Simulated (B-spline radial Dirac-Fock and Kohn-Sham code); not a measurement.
**Am⁺: input and output of one calculation**

ΔSCF core binding energies without Breit or QED terms, calculated with an atomic code on a B-spline grid. Keys: rel is the Hamiltonian (dirac, or spin-free x2c and nr, where L3 and M5 stand for the whole 2p and 3d shells), method is hf or an exchange,correlation pair (spin-unpolarised, also for the hole states), nuc the nuclear model, radius_factor scales its radius, rmax is the box in bohr, h the logarithmic mesh step, order the B-spline order, points the quadrature points per cell, c_factor scales the speed of light, and damp, ndamp, maxit and tol steer the iteration. The run stops when the commutator error falls below 10·tol·max(1, Z/10), or the numerical noise floor, and the energy has settled to about 1e-8 Ha; the virial ratio is −V/T.

Input (task.json):

```json
{"items": [{"Z": 95, "q": 1, "cfg": [[1, 0, 2], [2, 0, 2], [2, 1, 6], [3, 0, 2], [3, 1, 6], [3, 2, 10], [4, 0, 2], [4, 1, 6], [4, 2, 10], [4, 3, 14], [5, 0, 2], [5, 1, 6], [5, 2, 10], [5, 3, 7], [6, 0, 2], [6, 1, 6], [7, 0, 1]], "A": 243, "rrms": 5.9048, "do": "settings", "holes": ["K", "L3", "M5"],
  "settings": [{"rel": "dirac", "method": "hf", "nuc": "fermi", "radius_factor": 1.0, "rmax": 25.0, "h": 0.3, "order": 8, "points": 10, "c_factor": 1.0, "maxit": 60, "damp": 0.5, "ndamp": 3, "tol": 1e-08}]}]}
```

Command: `python xray2_run.py task.json out`

Ground-state iterations:

```
iter   energy (Ha)        error
   1   -30464.07089198  4.17e+00
   2   -30474.42415324  6.20e-01
   3   -30480.83384041  1.91e-01
   4   -30481.41309066  5.69e-02
   5   -30481.48875455  2.55e-02
   6   -30481.49896006  8.76e-03
   7   -30481.50006559  2.92e-03
   8   -30481.50032338  1.11e-03
   9   -30481.50034797  1.50e-04
  10   -30481.50034839  9.89e-06
  11   -30481.50034840  1.02e-06
  12   -30481.50034840  6.64e-08
```

The ground state converged in 12 iterations, with total energy -30481.50035 Ha, virial ratio 1.80389 and highest orbital energy -10.88 eV. ΔSCF binding energies: K (1s) 125804.3 eV, L3 (2p3/2) 18584.6 eV, M5 (3d5/2) 3910.7 eV.
